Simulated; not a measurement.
# One elementary step

Start structure (C2H9FSi, singlet), relaxed at PBE0-D4/def2-TZVP:

```xyz
13
angstrom
Si -0.0386 -1.1605 -1.2914
F 1.4003 -0.4604 -1.4228
H -0.0359 -2.3350 -2.2003
H -1.0524 -0.1768 -1.7483
C -0.3209 -1.6649 0.4689
H 1.0164 1.7248 0.1552
C 0.2416 2.2214 0.7386
H 0.4450 -2.3684 0.8029
H -0.3070 -0.7969 1.1313
H -1.2951 -2.1527 0.5659
H -0.7380 1.9856 0.3221
H 0.2892 1.8843 1.7742
H 0.3958 3.2995 0.7039
```

The step: CH₅FSi ([CH3][SiH2][F]) + CH₄ → C₂H₈Si (C[SiH2]C) + HF; bonds formed: Si1–C7, F2–H6; bonds broken: Si1–F2, H6–C7. Basis: def2-TZVPP and def2-QZVPP; cores frozen in the correlated methods. Extrapolation: Hartree–Fock as exp(−7.88 √X), correlation as X^−2.97. Energies below are by CCSD(T) at an estimated basis limit (MP2 extrapolated from triple and quadruple zeta, plus CCSD(T) − MP2 in triple zeta).

(1) What are the electronic barrier and the energy of the step, from the start structure to the end structure? (Judge from chemistry; the value comes from the calculation.)

The T1 diagnostic stays at or below 0.012.

Answers

(1) By the calculation: Barrier 72.92 kcal/mol; step energy 32.36 kcal/mol (uphill); reverse barrier, their difference, 40.55 kcal/mol. Barrier and step energy count from the start structure, the reverse barrier from the end structure.

The saddle point: One imaginary mode of 952i cm⁻¹.
```json
{"pair": "Si1–C7", "start (Å)": "3.95", "saddle (Å)": "2.14", "end (Å)": "1.87"}
{"pair": "F2–H6", "start (Å)": "2.72", "saddle (Å)": "1.21", "end (Å)": "0.93"}
{"pair": "Si1–F2", "start (Å)": "1.61", "saddle (Å)": "1.99", "end (Å)": "3.36"}
{"pair": "H6–C7", "start (Å)": "1.09", "saddle (Å)": "1.31", "end (Å)": "3.21"}
```

Zero-point energy (harmonic, PBE0-D4): ZPE is 64.01 kcal/mol at the start and 62.46 kcal/mol at the saddle, so the barrier goes from 72.92 to 71.36 kcal/mol.

Labels in which every atom is bracketed show which atoms are joined, not bond orders.

For scale, one of the runs: CCSD(T)/def2-TZVPP, 261 basis functions, launched by `dft run in.yaml --threads 4 --pin off --events-out ev --progress --plain --max-ram 9574MiB`. The run took 3 min on 4 CPU threads of an Intel Xeon (shared host), with 6.3 GiB of host memory at its peak.
